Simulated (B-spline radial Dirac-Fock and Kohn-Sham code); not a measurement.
Level of theory: Dirac-Fock ΔSCF + Breit + QED; a radial finite-basis atomic code. Free neutral atoms.

Task: Order these X-ray lines by photon energy, lowest first.
A. Cm Mβ
B. Rh Lη
C. I Lα1
D. Cs Lγ1
E. Ag Lα1
F. Cf Mζ1

Result: B (2517.1 eV), F (2952.4 eV), E (2985.2 eV), A (3738.7 eV), C (3938.5 eV), D (5282.4 eV).

Values without a named source are computed, but for edge energies of neutral atoms, which are taken from tables.
